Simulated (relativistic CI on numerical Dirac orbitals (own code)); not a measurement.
# Line list: Electric-dipole lines, Fm XCIX

Computed by Dirac-Coulomb-Breit CI, separate exchange-only KLI orbitals for each configuration, model QED (radiative potential, 1s self-energy scaled to tabulated hydrogen-like ionisation energies), unscaled Slater integrals (own radial code, finite nucleus).

Configuration list: 1s2, 1s.2s, 1s.2p, 1s.3s, 1s.3p, 1s.3d, 1s.4s, 1s.4p, 1s.4d, 1s.4f, 1s.5s, 1s.5p, 1s.5d, 1s.5f, 1s.5g, 1s.6s, 1s.6p, 1s.6d, 2s2. Levels of other configurations are missing.

```tsv
λ vac (Å)	Lower	Upper	A (s⁻¹)	log gf	S velocity/length
0.1002	1s2 1S_0 [1]	1s.2p 1P°_1 [7]	6.83e+16	-0.51	1.00
0.1060	1s2 1S_0 [1]	1s.2p 3P°_1 [3]	4.28e+16	-0.67	1.00
0.3819	1s.2p 3P°_1 [3]	1s.4d 3D_2 [23]	2.40e+15	-0.58	1.00
0.4763	1s.2p 3P°_2 [6]	1s.4d 3D_3 [27]	1.99e+15	-0.32	1.00
0.4808	1s.2s 3S_1 [2]	1s.3p 3P°_2 [12]	1.40e+15	-0.61	1.00
0.4833	1s.2p 3P°_1 [3]	1s.3d 3D_2 [13]	6.40e+15	0.05	1.00
0.4862	1s.2p 3P°_0 [4]	1s.3d 3D_1 [14]	4.25e+15	-0.35	1.00
0.5208	1s.2s 3S_1 [2]	1s.3p 3P°_1 [9]	2.27e+15	-0.56	1.00
0.6361	1s.2p 3P°_2 [6]	1s.3d 3D_3 [16]	6.07e+15	0.41	1.00
0.6382	1s.2p 1P°_1 [7]	1s.3d 1D_2 [17]	5.45e+15	0.22	1.00
1.2299	1s.3p 3P°_2 [12]	1s.5d 3D_3 [41]	3.34e+14	-0.28	1.00
1.2307	1s.3d 3D_2 [13]	1s.5f 3F°_3 [40]	4.54e+14	-0.14	1.00
1.2850	1s.3d 3D_3 [16]	1s.5f 3F°_4 [45]	4.38e+14	-0.01	1.00
1.2857	1s.3d 1D_2 [17]	1s.5f 1F°_3 [47]	4.17e+14	-0.14	1.00
1.4090	1s.3p 3P°_1 [9]	1s.4d 3D_2 [23]	4.63e+14	-0.16	1.00
1.7656	1s.3p 3P°_2 [12]	1s.4d 3D_3 [27]	6.62e+14	0.34	1.00
1.7673	1s.3d 3D_2 [13]	1s.4f 3F°_3 [26]	1.32e+15	0.64	1.00
1.7695	1s.3d 3D_1 [14]	1s.4f 3F°_2 [28]	1.18e+15	0.44	1.00
1.7706	1s.3p 1P°_1 [15]	1s.4d 1D_2 [29]	5.97e+14	0.15	1.00
1.8299	1s.2s 3S_1 [2]	1s.2p 3P°_2 [6]	2.34e+14	-0.23	1.01
1.8684	1s.3d 3D_3 [16]	1s.4f 3F°_4 [30]	1.32e+15	0.79	1.00
1.8698	1s.3d 1D_2 [17]	1s.4f 1F°_3 [31]	1.25e+15	0.66	1.00
2.0726	1s.3p 3P°_2 [12]	1s.4s 3S_1 [18]	2.87e+14	-0.26	1.01
3.7980	1s.4p 3P°_2 [22]	1s.5d 3D_3 [41]	1.35e+14	0.31	1.00
3.8015	1s.4d 3D_2 [23]	1s.5f 3F°_3 [40]	2.36e+14	0.55	1.00
3.8057	1s.4d 3D_1 [24]	1s.5f 3F°_2 [42]	2.12e+14	0.36	1.00
3.8075	1s.4p 1P°_1 [25]	1s.5d 1D_2 [43]	1.22e+14	0.12	1.00
3.9892	1s.4f 3F°_3 [26]	1s.5g 3G_4 [44]	4.05e+14	0.94	1.00
3.9893	1s.4d 3D_3 [27]	1s.5f 3F°_4 [45]	2.48e+14	0.73	1.00
3.9909	1s.4f 3F°_2 [28]	1s.5g 3G_3 [46]	3.86e+14	0.81	1.00
3.9920	1s.4d 1D_2 [29]	1s.5f 1F°_3 [47]	2.36e+14	0.60	1.00
4.0762	1s.4f 3F°_4 [30]	1s.5g 3G_5 [48]	4.08e+14	1.05	1.00
4.0775	1s.4f 1F°_3 [31]	1s.5g 1G_4 [49]	3.96e+14	0.95	1.00
4.5271	1s.4p 3P°_2 [22]	1s.5s 3S_1 [32]	9.40e+13	-0.06	1.00
6.1592	1s.3s 3S_1 [8]	1s.3p 3P°_2 [12]	3.82e+13	0.04	1.01
6.2412	1s.3p 3P°_1 [9]	1s.3d 3D_2 [13]	2.53e+13	-0.13	1.00
6.9989	1s.5p 3P°_2 [36]	1s.6d 3D_3 [58]	3.93e+13	0.31	1.00
7.0150	1s.5p 1P°_1 [39]	1s.6d 1D_2 [59]	3.57e+13	0.12	1.00
8.4316	1s.5p 3P°_2 [36]	1s.6s 3S_1 [50]	3.71e+13	0.07	1.00
14.856	1s.4s 3S_1 [18]	1s.4p 3P°_2 [22]	9.34e+12	0.19	1.01
15.027	1s.4p 3P°_1 [19]	1s.4d 3D_2 [23]	7.78e+12	0.12	1.01
29.490	1s.5s 3S_1 [32]	1s.5p 3P°_2 [36]	3.04e+12	0.30	1.01
29.808	1s.5p 3P°_1 [33]	1s.5d 3D_2 [37]	2.74e+12	0.26	1.01
51.635	1s.6s 3S_1 [50]	1s.6p 3P°_2 [54]	1.21e+12	0.38	1.01
52.169	1s.6p 3P°_1 [51]	1s.6d 3D_2 [55]	1.12e+12	0.36	1.02
```

Terms are leading LS components. Brackets give the number of a level in order of energy, since labels repeat. The list gives strong lines, with weight on those to low levels, among the lowest 59 of 60 levels, so that lines to higher ones, which can be the strongest, are missing. Levels whose partners in the same complex of configurations lie outside the list can be far off, and so can their lines. Rates are taken at the computed energies, electric ones in the length gauge. A velocity-to-length ratio far from 1 marks an uncertain rate.

At this charge energies of transitions that change n are usually good to better than 1 %, and those within a shell (Δn = 0) to a few per cent.

LS names give the leading component of a level, which can be under half, so a name can repeat, a term be missing and a line seem to break the LS rules.

Cost: a run of the calculation behind this took 1.9 s of wall time on one thread (processor not recorded).
